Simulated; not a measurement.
Reactions of C3H9AlO, SMILES `C[CH](C)[AlH][OH]`.

Isolated molecules relaxed with PBE0-D4/def2-TZVP; ΔE leaves out vibrations. CBS: MP2 limit from def2 TZ/QZ plus the TZ coupled-cluster correction, frozen cores. This one scheme is used for every species. Elements past krypton have def2 core potentials. For Br, I, Nb, Zr outer-core shells are correlated without core-valence functions, which leaves a few kJ/mol of doubt a bond. Scalar relativity is left out up to krypton. Each species was taken in one conformer, which may not be the lowest.

(1) Order these by ΔE at CCSD(T)/CBS, lowest first. (Estimate.)
A. `C[CH](C)[AlH][OH]` + `C[O][Zr]([NH2])([Cl])[O]C` → `C[O][Zr]([Cl])([NH]C(C)C)[O]C` + `[OH][AlH2]`
B. `C[CH](C)[AlH][OH]` + HCl → `[OH][AlH][Cl]` + `CCC`
C. `C[CH](C)[AlH][OH]` → `[OH][AlH2]` + `C=CC`
D. `C[CH](C)[AlH][OH]` + H₂ → `C[CH2][AlH][OH]` + CH₄
E. `C[CH](C)[AlH][OH]` + `[NH]=[Nb]([F])([F])[F]` → `C[N]=[Nb]([F])([F])[F]` + `C[CH2][AlH][OH]`
F. `C[CH](C)[AlH][OH]` + `ClBBr` → `CB(Cl)Br` + `C[CH2][AlH][OH]`
G. `C[CH](C)[AlH][OH]` + HI → `[OH][AlH][I]` + `CCC`
H. `C[CH](C)[AlH][OH]` → `CO[CH2][AlH][CH3]`

Largest T1 diagnostic: 0.021, for `[NH]=[Nb]([F])([F])[F]`.

## Answers

(1) B (-193.5 kJ/mol), G (-184.7 kJ/mol), D (-75.8 kJ/mol), F (-62.5 kJ/mol), E (-2.1 kJ/mol), A (+29.9 kJ/mol), C (+114.6 kJ/mol), H (+239.0 kJ/mol).

Wall times of runs on species here: PBE0-D4/def2-TZVP vibrational analysis (16 runs), 0.15 s to 5.6 min each. They ran on 2 to 4 threads of various AMD EPYC and Intel Xeon processors (where recorded), plus one NVIDIA H100 GPU for one of the runs. Some shared hosts and GPUs; development build.
